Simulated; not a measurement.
Reactions of C3H8Cd, SMILES `C[CH2][Cd][CH3]`.

Isolated molecules relaxed with PBE0-D4/def2-TZVP; ΔE leaves out vibrations. CCSD(T)/CBS adds triple-zeta CCSD(T) − MP2 to the extrapolated MP2 energy (def2 sets, frozen cores). This one scheme is used for every species. Functionals use def2-TZVPP. Triplets are unrestricted, without spin–orbit coupling. Elements past krypton have def2 core potentials. For Cd outer-core shells are correlated without core-valence functions, which leaves a few kJ/mol of doubt a bond. One conformer a species, not always the lowest.

```tsv
reaction	B97M-V (kJ/mol)	B2PLYP (kJ/mol)	LDA (SPW92) (kJ/mol)	RPA@PBE/def2-TZVPP (kJ/mol)	CCSD(T)/CBS(def2) (kJ/mol)
`C[CH2][Cd][CH3]` + HCl → `[CH3][Cd][Cl]` + ethane	-187	-178	-159	-158	-176
`C[CH2][Cd][CH3]` + H–F → `[CH3][Cd][F]` + ethane	-116	-103	-85	-86	-93
`C[CH2][Cd][CH3]` + `CCCCC(C)C` → `CCCCC(C)CC` + dimethylcadmium	-16	-11	-18	-14	-16
`C[CH2][Cd][CH3]` + NH₃ → `C[CH2][Cd][NH2]` + CH₄	-24	-23	-19	-19	-20
`C[CH2][Cd][CH3]` + H₂O → `[CH3][Cd][OH]` + ethane	-67	-61	-50	-51	-54
`C[CH2][Cd][CH3]` → dimethylcadmium + `[CH2]` (triplet)	415	406	488	402	416
```

Largest T1 diagnostic: 0.014, for `[CH3][Cd][F]`.

Wall times of runs on species here: CCSD(T)/def2-TZVPP single point (15 runs), 0.25 s to 7.8 min each. They ran on 2 to 6 threads of various AMD EPYC, Arm Neoverse and Intel Xeon processors (where recorded), plus one NVIDIA H100 GPU for 2 of the runs. Some shared hosts and GPUs; development build.
